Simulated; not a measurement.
Question: Es36+, 63 electrons, occupied as [Kr] 4d10 4f14 5s1 5p1 5f1 (not the ground configuration). Calculated with a radial shooting solver on a logarithmic mesh with Libxc functionals: Dirac Kohn-Sham, PBE, spin-unpolarised, spherical densities, point nucleus; open shells are shared between the two j in proportion to 2j + 1. Some entries of the table are withheld. Estimate them.

orbital,occ.,eigenvalue (hartree),r(max) (bohr)
1s1/2,2,-5151.818,0.007033
2s1/2,2,-1025.283,(1)
2p1/2,2,-991.9870,0.03011
2p3/2,4,-787.5430,0.04001
3s1/2,2,-296.0936,0.1223
3p1/2,2,-281.0970,0.1127
3p3/2,4,-232.8878,0.1321
3d3/2,4,-210.1453,0.1009
3d5/2,6,-200.8008,0.1059
4s1/2,2,-108.3879,0.2701
4p1/2,2,-101.4902,0.2654
4p3/2,4,-88.13593,0.3014
4d3/2,4,-77.47338,(2)
4d5/2,6,-75.04704,(3)
4f5/2,6,(4),0.2465
4f7/2,8,(5),0.2506
5s1/2,1,-52.86252,0.5290
5p1/2,0.333333,-49.81659,0.5357
5p3/2,0.666667,-45.34989,0.5930
5d3/2,0,-40.67630,0.6066
5d5/2,0,-39.85342,0.6217
5f5/2,0.428571,-34.11995,0.6352
5f7/2,0.571429,-33.89029,0.6415
6s1/2,0,-31.69802,0.9058

Answer: 
(1) 2s1/2 r(max) (bohr): 0.04314
(2) 4d3/2 r(max) (bohr): 0.2873
(3) 4d5/2 r(max) (bohr): 0.2972
(4) 4f5/2 eigenvalue (hartree): -61.07147
(5) 4f7/2 eigenvalue (hartree): -60.37982

Run time: the calculation behind this took 0.22 s (wall time) on one thread (processor not recorded).
